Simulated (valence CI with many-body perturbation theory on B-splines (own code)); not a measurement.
# Rn35+: what each term of the Hamiltonian does

Computed by configuration interaction combined with many-body perturbation theory (CI+MBPT): five valence electrons over a frozen Dirac-Fock core [Kr] 4d10, a basis of 7 s, 7 p, 7 d, 7 f, 4 g, 2 h functions for each j, with the one-electron correlation potential Σ1, the two-electron term Σ2, the three-electron term Σ3, Breit, model QED; selected CI, second order for the rest, scaled by the run's own slope (own B-spline code, finite nucleus).

No measured spectrum was set against this ion. As an estimate, large intervals hold to a few tenths of a per cent, small ones and those within an open d or f shell to about a per cent. Core correlation moves these levels by up to 7200 cm⁻¹, and in measured spectra 5 to 20 % of such shifts remained as error; rates that hang on mixing are uncertain with them. Among the levels kept, up to 670 cm⁻¹ of a level comes from second order outside the variational space, and about a tenth of that is noise between levels of different J, which matters for small intervals. Only levels of the ground parity were solved; by the run's estimate the other parity begins above the list, which can be wrong where configurations are misplaced.

Each rung adds one term. CI alone is the Dirac-Coulomb CI over the frozen core; QED comes last and gives the full result, which names the levels. Energies are above (4f5/2^5) J=5/2 on the same rung, in cm⁻¹. A blank means that the level has no clear partner on that rung.

Levels are named by their leading jj configuration (3d3/2^4 stands for four electrons in 3d with j = 3/2), which in mixed levels can hold well under half, so a name can repeat and another be missing. Letters in brackets count levels of one name in rising energy.

| Level | CI alone | Σ1 | Σ2 | Σ3 | Breit | QED | Full |
| --- | --- | --- | --- | --- | --- | --- | --- |
| (4f5/2^4 4f7/2) J=7/2 [a] | 44594 | +814 | +2118 | +304 | -2836 | +263 | 45258 |
| (4f5/2^4 4f7/2) J=5/2 | 56914 | +766 | +1470 | +51 | -2295 | +237 | 57143 |
| (4f5/2^4 4f7/2) J=3/2 [a] | 61483 | +809 | +1548 | +177 | -2323 | +250 | 61944 |
| (4f5/2^4 4f7/2) J=1/2 | 69319 | +931 | +1509 | -6.4 | -2821 | +285 | 69216 |
| (4f5/2^4 4f7/2) J=9/2 [a] | 73161 | +1129 | +2497 | +292 | -4691 | +353 | 72742 |
| (4f5/2^4 4f7/2) J=15/2 | 88383 | +835 | +1815 | -473 | -6392 | +243 | 84411 |
| (4f5/2^4 4f7/2) J=11/2 [a] | 88602 | +1126 | +2006 | +163 | -5402 | +340 | 86836 |
| (4f5/2^4 4f7/2) J=7/2 [b] | 89894 | +1192 | +1918 | +293 | -4174 | +362 | 89485 |
| (4f5/2^4 4f7/2) J=13/2 | 96761 | +1066 | +1606 | -135 | -6135 | +314 | 93476 |
| (4f5/2^4 4f7/2) J=9/2 [b] | 109657 | +1245 | +1161 | +355 | -4981 | +369 | 107806 |
| (4f5/2^3 4f7/2^2) J=5/2 [a] | 118657 | +1484 | +1787 | +519 | -4198 | +436 | 118686 |
| (4f5/2^4 4f7/2) J=11/2 [b] | 126607 | +1409 | +1261 | +670 | -6031 | +413 | 124328 |
| (4f5/2^3 4f7/2^2) J=9/2 [a] | 128909 | +1483 | +2936 | +57 | -5143 | +445 | 128688 |
| (4f5/2^3 4f7/2^2) J=5/2 [b] | 130465 | +1377 | +1502 | +310 | -3928 | +413 | 130139 |
| (4f5/2^3 4f7/2^2) J=15/2 [a] | 132895 | +1717 | +4106 | +40 | -8809 | +524 | 130474 |
| (4f5/2^3 4f7/2^2) J=3/2 [a] | 130844 | +1655 | +3773 | +363 | -4739 | +498 | 132394 |
| (4f5/2^3 4f7/2^2) J=11/2 [a] | 136562 | +1598 | +2538 | +261 | -6431 | +481 | 135009 |
| (4f5/2^3 4f7/2^2) J=13/2 [a] | 137911 | +1711 | +3013 | +166 | -7743 | +520 | 135578 |
| (4f5/2^3 4f7/2^2) J=1/2 | 143234 | +1523 | +3413 | -357 | -4007 | +448 | 144254 |
| (4f5/2^4 4f7/2) J=3/2 [b] | 147636 | +1277 | -2032 | +1438 | -3549 | +353 | 145122 |
| (4f5/2^3 4f7/2^2) J=17/2 [a] | 151228 | +1675 | +3414 | +22 | -9639 | +499 | 147200 |
| (4f5/2^3 4f7/2^2) J=7/2 [a] | 148733 | +1727 | +2643 | +202 | -5565 | +505 | 148245 |
| (4f5/2^3 4f7/2^2) J=7/2 [b] | 156440 | +1470 | +1613 | +209 | -4901 | +432 | 155262 |
| (4f5/2^3 4f7/2^2) J=9/2 [b] |  |  |  | +158 | -5854 | +499 | 163344 |
| (4f5/2^3 4f7/2^2) J=15/2 [b] | 167826 | +1773 | +2630 | -133 | -9028 | +521 | 163590 |
| (4f5/2^3 4f7/2^2) J=9/2 [c] |  |  |  | +144 | -6503 | +495 | 163653 |
| (4f5/2^3 4f7/2^2) J=19/2 | 172162 | +1806 | +3095 | +56 | -11644 | +531 | 166006 |
| (4f5/2^3 4f7/2^2) J=11/2 [b] | 172065 | +1797 | +2361 | +66 | -7395 | +525 | 169420 |
| (4f5/2^3 4f7/2^2) J=21/2 | 178412 | +1773 | +2804 | +164 | -12879 | +517 | 170791 |
| (4f5/2^3 4f7/2^2) J=5/2 [c] | 173471 | +1627 | +13 | +501 | -4155 | +432 | 171888 |
| (4f5/2^3 4f7/2^2) J=13/2 [b] | 176331 | +1808 | +2958 | -281 | -8288 | +525 | 173054 |

The middle columns are the shifts that each term adds.

Problem. How does the ionisation energy move along the ladder, and which term matters most?

Solution. CI alone 1425.2, + Σ1 1428.8, + Σ2 1441.8, + Σ3 1441.9, + Breit 1441.3, + QED 1441.4 eV. The largest step is Σ2, 13.0 eV. NIST lists 1460 ± 70 eV (theoretical).

The calculation behind this needed 11 min of wall time on one thread of Intel Xeon at 2.3 GHz. The host was shared with other jobs.
